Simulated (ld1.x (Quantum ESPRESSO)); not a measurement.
osmium (Os) PAW: all-electron and pseudo phase curves

Os, PAW, made with ld1.x (Quantum ESPRESSO) 7.5 (revPBE, scalar-relativistic). Core [Kr] 4d10 4f14, reference 5s2 5p6 5d6 6s2 6p0. Waves: 5s (bound): rcut 1.30, rcutus 1.60 bohr; 6s (bound): rcut 1.30, rcutus 1.60 bohr; 5p (bound): rcut 1.60, rcutus 2.15 bohr; 6p (bound, empty): rcut 1.60, rcutus 2.15 bohr; 5d (bound): rcut 2.05, rcutus 2.25 bohr; 5d channel at 2.6 Ry: rcut 2.05, rcutus 2.25 bohr. Local part: all-electron potential smoothed inside 1.80 bohr (lloc = -1). Core correction: a·sin(br)/r model core, default radius (ld1.x builds one for every PAW set, though the input has nlcc=.false.). Augmentation charge: BESSEL, radius 1.30 bohr.

The phase is arctan(r·u′/u) with u = r·R(r), unwrapped; energies in Ry, scanned from -9 to 5 Ry. A pole is an energy at which the radial function vanishes at the test radius. The pseudo phase is shifted by a multiple of π to meet the all-electron one at the reference energy, and phase errors are pseudo minus all-electron; the curves can meet again beyond the range given. Levels narrower than the energy grid can be missing from the lists of poles.

Task: For each channel, where are the poles, and over which energies does the pseudopotential scatter like the atom?

Result:

```tsv
channel	radius (bohr)	reference energy (Ry)	poles, all-electron	poles, pseudo	unbroken range about the reference energy with phases within 0.05 rad	phase error 1 Ry above the reference energy (rad)
s	2.46	-0.45	-6.69, 2.58	-6.69, 2.60	the whole range	+0.000
p	2.46	-0.09	-3.63, 4.52	-3.63, -2.19, 3.55	-1.8 to 0.6	-0.116
d	2.46	-0.46	0.18	0.27, 1.89	-0.8 to 0.8	+0.036
```

The ghost test of this file was not conclusive. Its overlap operator is not positive definite in a basis up to 400 Ry (lowest eigenvalue s -0.01, p -0.75, d -8.34), so the file is unfit for use: the generalised eigenproblem breaks down once the basis is large enough, and its test numbers describe a broken file.

Phases in the p channel:

```
E (Ry)  all-electron  pseudo
 -9.00         1.427   4.571
 -8.76         1.425   4.568
 -8.52         1.422   4.566
 -8.28         1.420   4.564
 -8.04         1.417   4.561
 -7.80         1.414   4.559
 -7.56         1.411   4.556
 -7.32         1.408   4.553
 -7.08         1.404   4.549
 -6.84         1.401   4.546
 -6.60         1.397   4.542
 -6.36         1.392   4.538
 -6.12         1.387   4.534
 -5.88         1.381   4.529
 -5.64         1.375   4.523
 -5.40         1.368   4.516
 -5.16         1.359   4.508
 -4.92         1.347   4.498
 -4.68         1.332   4.484
 -4.44         1.308   4.462
 -4.20         1.260   4.418
 -3.96         1.074   4.246
 -3.72        -1.393   1.750
 -3.48        -1.671   1.480
 -3.24        -1.729   1.428
 -3.00        -1.760   1.406
 -2.76        -1.781   1.395
 -2.52        -1.800   1.403
 -2.28        -1.818   1.526
 -2.04        -1.837  -1.988
 -1.80        -1.857  -1.911
 -1.56        -1.880  -1.911
 -1.32        -1.907  -1.927
 -1.08        -1.939  -1.952
 -0.84        -1.978  -1.986
 -0.60        -2.027  -2.032
 -0.36        -2.093  -2.094
 -0.12        -2.182  -2.182
  0.12        -2.310  -2.311
  0.36        -2.501  -2.514
  0.60        -2.791  -2.837
  0.84        -3.187  -3.289
  1.08        -3.603  -3.738
  1.32        -3.925  -4.055
  1.56        -4.141  -4.255
  1.80        -4.285  -4.384
  2.04        -4.383  -4.472
  2.28        -4.454  -4.536
  2.52        -4.508  -4.585
  2.76        -4.550  -4.623
  3.00        -4.584  -4.655
  3.24        -4.612  -4.683
  3.48        -4.636  -4.706
  3.72        -4.657  -4.728
  3.96        -4.676  -4.747
  4.20        -4.692  -4.766
  4.44        -4.707  -4.783
  4.68        -4.722  -4.801
  4.92        -4.735  -4.818
```

Timing: the run behind this took 2.4 s of wall time on one thread (processor not recorded).
